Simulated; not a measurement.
Values are calculated unless marked as measured or tabulated.
Q: The lawrencium ion Lr73+, configuration [Ar] 3d10 4s2 (the NIST ground configuration). Code: a radial shooting solver on a logarithmic mesh with Libxc functionals. Model: non-relativistic Kohn-Sham, PBE, spin-polarised, spherical densities, point nucleus; relativity is left out, which matters for an element this heavy. Some entries of the table are withheld. Estimate them.

orbital  occ.  eigenvalue (hartree)  <r> (bohr)
1s          2             -4850.565     0.01467
2s          2             -1007.391     0.06097
2p          6             -984.4938     0.05134
3s          2             -384.5370      0.1471
3p          6             -373.7229      0.1388
3d         10                   (1)      0.1194
4s          2                   (2)      0.2770

A: 
(1) 3d eigenvalue (hartree): -354.1323
(2) 4s eigenvalue (hartree): -200.4396

Timing: the run behind this needed 0.1 s of wall time on one thread (processor not recorded).
